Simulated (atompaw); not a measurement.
## Building the PAW (atompaw) potential for P (Z = 15) (LDA (PW92), scalar-relativistic).

P, PAW, made with atompaw 4.2.0.5 (LDA (PW92), scalar-relativistic). Core [Ne], reference 3s2 3p1 (charge +2). Waves: 3s (bound): rc 1.85 bohr; 3s channel at 2.05 Ry: rc 1.20 bohr; 3p (bound): rc 1.85 bohr; 3p channel at -1.3 Ry: rc 1.85 bohr; 3d channel at 0.25 Ry: rc 1.85 bohr; 3d channel at 2.2 Ry: rc 1.85 bohr. Local part: troulliermartins scheme with l = 3 at 1 Ry, radius 1.35 bohr. Core correction: smooth core density matched at 1.75 bohr. Augmentation charge: sinc compensation charge, radius 1.50 bohr; PAW radius 1.85 bohr; waves and projectors: custom rrkj gramschmidtortho.

Calculated quality:

```
Cutoffs needed                                           : 12 Ry and 21 Ry (the cutoffs (Ry, on a coarse ladder) from which the occupation-weighted sum of valence levels, in a spherical-Bessel basis at the reference potential, stays within 10 and 1 mRy of its value at 400 Ry)
Ghost test                                               : no extra level below or beside the all-electron valence levels (s, p, d, f tested) (spherical-Bessel basis up to 400 Ry, 20 bohr box)
Lowest eigenvalue of the overlap operator                : 0.46 (s channel)
Overlap eigenvalues printed by atompaw (projector basis) : 0.0372, 0.241, 0.636, 4.24, 22.6, 1.42e+03
Warning                                                  : the pseudo core plus compensation charge is negative at some radii, so no UPF file was written
Share of each valence orbital outside the PAW sphere     : 3s 38 %, 3p 51 %
```

Generation and tests took about 0.57 s on one core of a shared server CPU.
